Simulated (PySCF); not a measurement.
## Continuum solvent and chemical shifts

Geometry (Å), atoms numbered from 1 in this order:
```xyz
17

C    -0.408    1.211    0.951
C    -0.472    0.140   -0.138
C    -1.674   -0.786    0.040
Si    1.151   -0.836   -0.224
C     2.604    0.340   -0.565
N     3.556    0.629    0.231
H    -1.326    1.821    0.960
H    -0.309    0.756    1.951
H     0.444    1.895    0.813
H    -0.562    0.643   -1.119
H    -1.745   -1.534   -0.765
H    -2.617   -0.213    0.045
H    -1.621   -1.332    0.997
H     1.433   -1.502    1.091
H     1.074   -1.875   -1.300
H     2.622    0.860   -1.544
H     3.459    0.105    1.111
```

GIAO PBE0/pcSseg-1 in PySCF 2.14 on one PBE0-D3(BJ)/def2-SVP conformer, non-relativistic, equivalent nuclei averaged. Solvents enter as an IEF-PCM continuum (chloroform with ε = 4.7, tetrahydrofuran with ε = 7.4) around the gas-phase geometry. Shifts are referred to TMS computed in the same medium.

Gas phase, δ in ppm: C5 195.2, C1/C3 19.9, C2 12.5, Si4 -23.4, H17 12.61, H16 9.15, H14/H15 3.96, H7/H8/H9/H11/H12/H13 1.06, H10 0.99. Dipole moment 2.37 D.

**Question.** How does each δ change in the continuum?

**Answer.** 
```json
{"atoms": "C5", "environment": "carbon bonded to N, Si, H", "Δδ, chloroform": "+5.5", "Δδ, tetrahydrofuran": "+6.3"}
{"atoms": "C1/C3", "environment": "carbon bonded to C, 3 H", "Δδ, chloroform": "+0.3", "Δδ, tetrahydrofuran": "+0.3"}
{"atoms": "C2", "environment": "carbon bonded to 2 C, Si, H", "Δδ, chloroform": "+0.6", "Δδ, tetrahydrofuran": "+0.7"}
{"atoms": "Si4", "environment": "silicon bonded to 2 C, 2 H", "Δδ, chloroform": "+0.1", "Δδ, tetrahydrofuran": "0.0"}
{"atoms": "H17", "environment": "hydrogen on a nitrogen bonded to C", "Δδ, chloroform": "-0.35", "Δδ, tetrahydrofuran": "-0.39"}
{"atoms": "H16", "environment": "hydrogen on a carbon bonded to N, Si", "Δδ, chloroform": "+0.06", "Δδ, tetrahydrofuran": "+0.07"}
{"atoms": "H14/H15", "environment": "hydrogen on a silicon bonded to 2 C", "Δδ, chloroform": "-0.02", "Δδ, tetrahydrofuran": "-0.02"}
{"atoms": "H7/H8/H9/H11/H12/H13", "environment": "hydrogen on a carbon bonded to C", "Δδ, chloroform": "0.00", "Δδ, tetrahydrofuran": "0.00"}
{"atoms": "H10", "environment": "hydrogen on a carbon bonded to 2 C, Si", "Δδ, chloroform": "+0.15", "Δδ, tetrahydrofuran": "+0.17"}
```

Changes are relative to the gas phase. The dipole moment becomes 2.81 D in chloroform, 2.87 D in tetrahydrofuran.

**Question.** Which of the listed nuclei move most (in ppm), and what does the model miss? (N and O are left out, as their reference compounds move with the solvent too.)

**Answer.** C5 (carbon bonded to N, Si, H, +6.3 ppm) in tetrahydrofuran. A continuum only polarises the solute; specific hydrogen bonds, the anisotropy of aromatic solvents and changes of geometry or conformer are outside it.

Run times: 3 timed runs behind this (PBE0/pcSseg-1 NMR shielding; inputs of 17 atoms) took 36 to 51 s of wall time each, on one thread of Intel Xeon at 2.7 GHz. The hosts were shared with other jobs, which can slow a run.
